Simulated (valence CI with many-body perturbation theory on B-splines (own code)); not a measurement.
Results of a calculation; reference values are marked as such.
**Sensitivity of CI+MBPT for Rg⁴⁶⁺**

Method: configuration interaction combined with many-body perturbation theory (CI+MBPT): five valence electrons over a frozen Dirac-Fock core [Kr] 4d10 4f14, radial functions for each j: 6 s, 6 p, 5 d, 3 f, 1 g, with the one-electron correlation potential Σ1, the two-electron term Σ2, the three-electron term Σ3, Breit, model QED; selected CI, second order for the rest, scaled by the run's own slope (own B-spline code, finite nucleus).

The last digits are not significant, and no measured levels were compared; by estimate large intervals hold to a few tenths of a per cent, small ones and those within an open d or f shell to about a per cent. The list stops below the first excitations out of the core. The start configuration was taken from a lighter ion of the sequence.

The reference run has the lowest level (5s^2 5p1/2^2 5p3/2) J=3/2 and an ionisation energy of 1912.28 eV. Its largest variational space holds 10000 state functions.

Levels are named by their leading jj configuration (3d3/2^4 stands for four electrons in 3d with j = 3/2), which in mixed levels can hold well under half, so a name can repeat and another be missing.

Changed runs:
A. three-electron term on → off
B. core polarisation of operators on → off
C. orbitals per symmetry with explicit Σ2 and valence Breit (the others get mean screening factors) 5 → 3
D. correlating orbitals by l 3 3 3 2 1 → 2 2 1 1 0; natural orbitals for correlation on → off (bad on purpose)

Excitation energies of the reference run in cm⁻¹, and shifts in cm⁻¹:

```json
{"Level": "(5s^2 5p1/2^2 5d3/2) J=3/2", "Reference": "1342620", "A": "-102", "B": "0", "C": "+45", "D": "+373"}
{"Level": "(5s^2 5p1/2^2 5d5/2) J=5/2", "Reference": "1733950", "A": "-242", "B": "0", "C": "+78", "D": "+531"}
{"Level": "(5s^2 5p1/2 5p3/2^2) J=3/2", "Reference": "1989750", "A": "-538", "B": "0", "C": "+93", "D": "-539"}
{"Level": "(5s^2 5p1/2 5p3/2^2) J=5/2", "Reference": "2024510", "A": "-332", "B": "0", "C": "+105", "D": "-208"}
{"Level": "(5s^2 5p1/2 5p3/2^2) J=1/2", "Reference": "2073490", "A": "-173", "B": "0", "C": "+136", "D": "+78"}
{"Level": "(5s 5p1/2^2 5p3/2^2) J=5/2", "Reference": "2881970", "A": "-717", "B": "0", "C": "+83", "D": "-419"}
{"Level": "Ionisation energy (eV)", "Reference": "1912.28", "A": "+0.26", "B": "0", "C": "+0.039", "D": "-0.18"}
```

No effect on these energies: B.

Run times: 5 timed runs behind this took 45 to 52 s of wall time each (median 50 s), on one thread of Intel Xeon 6975P-C (Granite Rapids). The hosts were shared with other jobs, which can slow a run.
